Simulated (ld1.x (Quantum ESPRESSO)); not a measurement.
## What the settings do to the ultrasoft potential of Re (Z = 75)

Base potential:

| Property | Result |
| --- | --- |
| Element | rhenium |
| Generator | ld1.x (Quantum ESPRESSO) 7.5 |
| Type | ultrasoft |
| Functional | Wu–Cohen |
| Relativity | scalar-relativistic |
| Frozen core | [Xe] 4f14 |
| Valence charge | 7 |
| Reference configuration | 5d5 6s1 6p1 |
| Partial waves | 6s (bound): rcut 2.30, rcutus 2.50 bohr; 6s channel at 1.65 Ry: rcut 2.30, rcutus 2.50 bohr; 6p (bound): rcut 2.90, rcutus 3.30 bohr; 6p channel at 1 Ry: rcut 2.90, rcutus 3.30 bohr; 5d (bound): rcut 1.75, rcutus 2.00 bohr; 5d channel at 0.05 Ry: rcut 1.75, rcutus 2.00 bohr |
| Local potential | all-electron potential smoothed inside 2.25 bohr (lloc = -1) |
| Core correction | Bessel-smoothed model core, default radius (core density twice the valence density) |
| Augmentation charge | PSQ, radius 1.55 bohr |

Cutoffs, loose and tight: the cutoffs (Ry, on a coarse ladder) from which the occupation-weighted sum of valence levels, in a spherical-Bessel basis at the reference potential, stays within 10 and 1 mRy of its value at 400 Ry. They do not see the model core or the augmentation charge, which bear on the density cutoff. Test errors are all-electron minus pseudo excitation energies from the reference, over the configurations 5d5 6s2 6p0; 5d5 6s1 6p0; 5d5 6s0 6p0; 5d4 6s2 6p0; 5d3 6s0 6p0; 5d6 6s1 6p0; 5d5 6s0 6p2. A dash means not determined; rows that change the core or the reference have their own tests.

| change | outcome | cutoff, loose | cutoff, tight | bound ghosts | largest test error (meV) |
| --- | --- | --- | --- | --- | --- |
| base | generated | 25 Ry | 40 Ry | none | test run stopped at test 1 of 7 (negative rho) |
| functional PBE | generated | 25 Ry | 40 Ry | none | test run stopped at test 1 of 7 (negative rho) |
| wave 6p channel at 1 Ry: rcut 2.90, rcutus 3.30 bohr becomes 6p channel at 0.06 Ry: rcut 2.90, rcutus 3.30 bohr | generated | 25 Ry | 40 Ry | none | test run stopped at test 1 of 7 (negative rho) |
| waves 6s (bound): rcut 2.12, rcutus 2.24 bohr; 6s channel at 1.65 Ry: rcut 2.12, rcutus 2.24 bohr | failed: chargeps: negative rho | – | – | – | – |
| reference 5d5 6s2 6p0 | generated | 25 Ry | 40 Ry | none | test run stopped at test 1 of 7 (negative rho) |
| type PAW; augmentation BESSEL, radius 1.25 bohr | generated | 25 Ry | 40 Ry | none | -630 |
| local potential all-electron potential smoothed inside 2.14 bohr (lloc = -1) | generated | 25 Ry | 40 Ry | none | test run stopped at test 1 of 7 (negative rho) |
| core [Kr] 4d10 4f14, valence charge 15; reference 5s2 5p6 5d5 6s1.5 6p0.5; waves now 5s (bound): rcut 1.60, rcutus 1.85 bohr; 6s (bound): rcut 1.60, rcutus 1.85 bohr; 5p (bound): rcut 1.95, rcutus 2.10 bohr; 6p (bound): rcut 1.95, rcutus 2.10 bohr; 5d (bound): rcut 1.30, rcutus 1.80 bohr; 5d channel at 0.05 Ry: rcut 1.30, rcutus 1.80 bohr; local potential all-electron potential smoothed inside 1.35 bohr (lloc = -1); core correction none; augmentation PSQ, radius 1.15 bohr | failed: chargeps: negative rho | – | – | – | – |
| augmentation PSQ, radius 1.25 bohr | failed: chargeps: negative rho | – | – | – | – |
| local potential all-electron potential smoothed inside 2.30 bohr (lloc = -1) | generated | 25 Ry | 40 Ry | none | test run stopped at test 1 of 7 (negative rho) |

What comes out with this change to the base: waves 5d (bound): rcut 1.70, rcutus 1.80 bohr; 5d channel at 0.05 Ry: rcut 1.70, rcutus 1.80 bohr?

outcome: generated; cutoff, loose: 30 Ry; cutoff, tight: 50 Ry; bound ghosts: none; largest test error (meV): -680.

Time and hardware: 11 timed runs behind this (3 unconverged or failed) lasted 0.14 to 1.9 s of wall time each (median 0.89 s), on one thread (processor not recorded).
